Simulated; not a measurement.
`[BH3-][NH+](C)C` → `[BH3-][NH2+]C` + `[CH2]` (triplet) at 500 K and 1 bar (formal loss of a carbene).

Isolated molecules relaxed with PBE0-D4/def2-TZVP; ΔE leaves out vibrations. CCSD(T)/CBS is the MP2 limit (def2-TZVPP, def2-QZVPP) plus CCSD(T) − MP2 in def2-TZVPP, frozen cores. This one scheme is used for every species. Triplets are unrestricted, without spin–orbit coupling.

```csv
species,CCSD(T)/CBS energy (Eh),H − E (kJ/mol),S (J/(mol·K))
`[BH3-][NH+](C)C`,-161.61911,376.1,367.0
`[BH3-][NH2+]C`,-122.36360,294.0,328.0
`[CH2]` (triplet),-39.09499,62.7,213.9
```

H − E and S are ideal-gas, rigid-rotor, harmonic terms from PBE0-D4/def2-TZVP, with the whole ground term of open shells counted as degenerate. 1 Eh = 2625.50 kJ/mol, R = 8.31446 J/(mol·K).

Task: By hand: ΔE, ΔH, ΔS and ΔG.

Result: ΔE = (-122.36360) + (-39.09499) − (-161.61911) = 0.16052 Eh = 421.4 kJ/mol. Δ(H − E) = 294.0 + 62.7 − 376.1 = -19.4, so ΔH = 402.0 kJ/mol. ΔS = 328.0 + 213.9 − 367.0 = 174.9 J/(mol·K). ΔG = 402.0 − 500 × (174.9)/1000 = 314.6 kJ/mol.

Task: By hand: the equilibrium constant, and the temperature at which ΔG would vanish if ΔH and ΔS stayed fixed.

Result: log₁₀ K = −ΔG/(RT ln 10) = -32.9. ΔG = 0 at ΔH/ΔS = 2298 K.

The number of gas molecules changes by +1, which sets the sign of ΔS. A doubt of 5 kJ/mol in ΔE shifts log₁₀ K by 0.5 here. A triplet takes part, so the spin changes. These are equilibria of isolated gas molecules and say nothing of rates. Largest T1 diagnostic: 0.011 (customary marks: 0.02 for closed shells, 0.045 for open ones).

Wall-clock times of runs on species here (3 to 14 atoms): PBE0-D4/def2-TZVPP single point (3 runs), 0.5 to 2.8 s each; PBE0-D4/def2-TZVP relaxation (3 runs), 2.4 to 19 s each; MP2/def2-QZVPP single point (2 runs), 21 to 32 s each; PBE0-D4/def2-TZVP vibrational analysis (3 runs), 1.9 s to 2.5 min each. They ran on 2 to 4 threads of AMD EPYC 7R13 or Arm Neoverse V1 (where recorded). Some hosts were shared with other jobs. The program was a development build.
